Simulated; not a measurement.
`[NH2][V]([NH2])([F])=[S]`. Charge 0, multiplicity 1.

Cartesian coordinates in Å:
```
N -0.194 -1.477 -0.450
V -0.347 0.329 -0.378
N 0.720 1.039 0.905
F 0.155 0.977 -1.917
S -2.237 0.757 0.102
H 0.699 -1.930 -0.593
H -0.933 -2.143 -0.288
H 0.417 1.555 1.716
H 1.721 0.894 0.903
```

(1) List the harmonic frequencies (cm⁻¹, unscaled) at PBE0-D4/def2-TZVP. (Best estimate.)

(2) Is this a minimum?

(3) Give the ideal-gas thermochemistry at 298.15 K and 1 bar (rigid rotor, harmonic oscillator; point group Cs, symmetry number 1).

(4) And at 400, 500, 600, 800 and 1000 K?

(5) Rotational constants (cm⁻¹)?

Answers

(1) The calculation gave: 87, 186, 206, 219, 238, 239, 368, 401, 462, 566, 588, 652, 759, 763, 773, 1517, 1523, 3560, 3563, 3684, 3684.

(2) Yes, all 21 modes are real.

(3) Zero-point energy 143.8 kJ/mol; H(298) − E = 167.0 kJ/mol; entropy 361.8 J/(mol·K), of which translation 169.9, rotation 114.2, vibration 77.7; G(298) − E = 59.2 kJ/mol. Modes under 100 cm⁻¹ are hindered rotations or soft bends, so the harmonic entropy is rough.

(4) 
```
T (K)  H − E (kJ/mol)  S (J/mol/K)  G − E (kJ/mol)
  400           180.1        399.3            20.3
  500           194.1        430.5           -21.2
  600           208.9        457.6           -65.6
  800           240.3        502.7          -161.8
 1000           273.5        539.6          -266.2
```

(5) 0.1106, 0.0777, 0.07604.

Wall times of runs on this molecule (9 atoms): PBE0-D4/def2-TZVP relaxation, 11 s; PBE0-D4/def2-TZVP vibrational analysis, 61 s. They ran on 4 threads (processor not recorded). The program was a development build.
